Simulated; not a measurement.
Species: Ds I. Configuration: [Rn] 5f14 6d(up 4.625, down 4.375) 7s(up 0.5, down 0.5) (fractional occupations, a model configuration). All-electron calculation, scalar-relativistic Kohn-Sham, LDA (Slater exchange, Perdew-Wang correlation), spin-polarised, spherical densities, point nucleus. Program: a radial shooting solver on a logarithmic mesh with Libxc functionals.

Normalised radial functions P(r) = r R(r), r in bohr:

```
   r/bohr * 6p down, o 7s down, + 6d down (the largest magnitude, 1.09, reaches the edge; | marks zero, & curves that meet)
0.0004582                             &o
0.0005377                             &o
 0.000626                             &o
0.0007346                             &o
0.0008552                             &o
 0.001004                             &o
 0.001168                             &o
 0.001371                             &o
 0.001596                             &o
 0.001873                             &o
  0.00218                             & o
 0.002559                             +*o
 0.002979                             +*o
 0.003496                             +*o
  0.00407                             +&
 0.004776                             +&
  0.00556                             +o*
 0.006524                             +o*
 0.007595                             +o*
 0.008913                             &  *
  0.01038                             &  *
  0.01218                             &   *
  0.01429                            o+    *
  0.01664                            o|+   *
  0.01952                           o |+    *
  0.02273                           o |+    *
  0.02667                           o | +  *
  0.03105                           o | +  *
  0.03644                            o|  &
  0.04242                            o|* +
  0.04978                            *|o  +
  0.05795                         *   | o  +
    0.068                       *     |  o +
  0.07917                      *      |  o+
   0.0929                      *      |  &
   0.1082                        *    |o+
   0.1269                            &|
   0.1478                          &  |   *
   0.1734                        +o   |       *
   0.2019                       + o   |         *
   0.2369                       +   o |        *
   0.2758                          +  |o *
   0.3236                        *    |+  o
   0.3798                 *           |     &
   0.4421              *              |   o    +
   0.5188                 *           o        +
    0.604                         &   |      +
   0.7088                     o       | +     *
   0.8251                    o   +    |                 *
   0.9683                  +    o     |                        *
    1.127             +              o|                          *
    1.323          +                  |     o                 *
     1.54         +                   |           o      *
    1.807          +                  |            *  o
    2.104             +               |       *         o
    2.469                +            |   *            o
    2.874                   +         | *            o
    3.373                      +      |*          o
    3.927                        +    *        o
    4.608                          +  *     o
    5.364                           + *  o
    6.295                            +* o
    7.329                             &o
      8.6                             &
```

6p down: eigenvalue -52.906 eV, 4 radial nodes at r = 0.0465, 0.132, 0.295, 0.636 bohr, <r> = 1.23 bohr, 90 % of the charge inside 1.76 bohr. 7s down: eigenvalue -8.335 eV, 6 radial nodes at r = 0.0105, 0.0460, 0.120, 0.259, 0.527, 1.15 bohr, <r> = 2.63 bohr, 90 % of the charge inside 3.89 bohr. 6d down: eigenvalue -5.867 eV, 3 radial nodes at r = 0.121, 0.310, 0.737 bohr, <r> = 1.94 bohr, 90 % of the charge inside 3.04 bohr.

Run time: the run behind this took 0.54 s (wall time) on one thread (processor not recorded).
